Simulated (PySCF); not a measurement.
Species: Au(NCMe)Me, C3H6AuN (singlet state).
Bonds: Au1–N2, Au1–C8, N2–C3, C3–C4. Hydrogens: H5, H6, H7 on C4; H9, H10, H11 on C8.

A linear-response calculation (PySCF, def2-SVPD basis, gas phase, vertical, core orbitals frozen in the response) gave these numbers; the functional is withheld.

Orbital energies (eV): HOMO-3 -9.10, HOMO-2 -8.90, HOMO-1 -8.90, HOMO -7.47, LUMO 0.43, LUMO+1 0.60, LUMO+2 0.60.

```json
{"state": "S1", "E (eV)": "5.25", "f": "0.045", "main configurations (H = HOMO, L = LUMO)": "H→L+1/L+2 (≥93%)"}
{"state": "S2", "E (eV)": "5.25", "f": "0.045", "main configurations (H = HOMO, L = LUMO)": "H→L+1/L+2 (≥93%)"}
{"state": "S3", "E (eV)": "5.92", "f": "0.0056", "main configurations (H = HOMO, L = LUMO)": "H→L (73%), H→L+3 (15%)"}
{"state": "S4", "E (eV)": "6.01", "f": "0.0000", "main configurations (H = HOMO, L = LUMO)": "H-2/H-1→L+1/L+2 (≥77%)"}
{"state": "S5", "E (eV)": "6.08", "f": "0.0006", "main configurations (H = HOMO, L = LUMO)": "H-2/H-1→L+1/L+2 (≥83%)"}
{"state": "S6", "E (eV)": "6.08", "f": "0.0006", "main configurations (H = HOMO, L = LUMO)": "H-2/H-1→L+1/L+2 (≥83%)"}
```

Triplets, Tamm–Dancoff:

```
state  E (eV)  λ (nm)  main configurations (H = HOMO, L = LUMO)
   T1    4.87   254.5             H→L+1/L+2 (≥81%), H→L+5 (11%)
   T2    4.87   254.5             H→L+1/L+2 (≥81%), H→L+4 (11%)
   T3    5.54   224.0                    H-2/H-1→L+1/L+2 (≥63%)
   T4    5.73   216.2        H→L (54%), H→L+3 (28%), H→L+6 (9%)
```

Vertical ionisation energy by ΔSCF with the same functional: 8.29 eV. Mean static polarisability: 81.8 au.

Orbitals of the list HOMO-3 to LUMO+2 that lie within 0.01 eV of each other are written together with a slash and their weights summed (≥ marks a lower bound); for degenerate orbitals outside that list single weights are arbitrary.

Task: Which of these was used?
A. PBE
B. HF
C. PBE0
D. CAM-B3LYP

Result: D. CAM-B3LYP is range-separated, 19% exact exchange at short range and 65% at long range (ω = 0.33 bohr⁻¹). In this run −ε(HOMO) = 7.47 eV differs from the ΔSCF value by -0.82 eV, and S1 differs from the orbital gap of 7.90 eV by -2.66 eV. The ratio −ε(HOMO)/IP is 0.90. Usual ranges for neutral molecules in this basis: 0.85 to 0.93 with CAM-B3LYP, 0.5 to 0.7 with PBE, 0.7 to 0.83 with PBE0; with Hartree–Fock the ratio is 1 or more (Koopmans' value less the relaxation energy is the ΔSCF value). The other options: PBE, a GGA without exact exchange; HF, time-dependent Hartree–Fock, 100% exact exchange; PBE0, a global hybrid with 25% exact exchange.

Level of theory: TDDFT CAM-B3LYP/def2-SVPD, vertical, gas phase, core orbitals frozen in the response, def2 core potentials past Kr (PySCF 2.14.0, density-fitted response routines). Isolated species at its PBE0-D3(BJ)/def2-SVP geometry, gas phase. Spin–orbit coupling is left out.

Timing: the TDDFT CAM-B3LYP/def2-SVPD run behind this (11 atoms in its input) needed 60 s of wall time on one thread (processor not recorded).
